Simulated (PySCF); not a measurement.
C4H7 (SMILES [CH]=C(C)C), doublet, at a GFN2-xTB geometry.

PySCF was given this input:
```python
from pyscf import gto, scf, dft

mol = gto.M(
    atom='''
C    -0.01583438    0.01152779    1.49894858
C    -0.00222843    0.02374520    0.20492787
H    -0.02223869   -0.69129602    2.29786866
C     0.00269449    1.29161997   -0.60733811
H    -0.00662782    2.16401956    0.03942821
H     0.89090871    1.32760594   -1.23693731
H    -0.87224194    1.32254452   -1.25552371
C     0.01033407   -1.24161286   -0.64220029
H     0.00629703   -2.13018294   -0.01726348
H    -0.86735589   -1.25472468   -1.28612343
H     0.90146410   -1.24964698   -1.26747727
''',
    basis='pcseg-0',
    spin=1,
    verbose=3,
)

mf = dft.UKS(mol)
mf.xc = 'm062x'
mf = mf.density_fit(auxbasis='def2-universal-jkfit')
mf.kernel()
```

Problem. What total energy does PySCF with DF-M062X/pcseg-0 give?

Solution. -156.0749 Eh

Problem. Give the number of basis functions at the level DF-M062X/pcseg-0.

Solution. 50

These values belong to the state on which the SCF converged, which isn't shown to be the lowest.

Problem. Roughly what does it cost on one core?

Solution. very roughly 13 core-seconds.
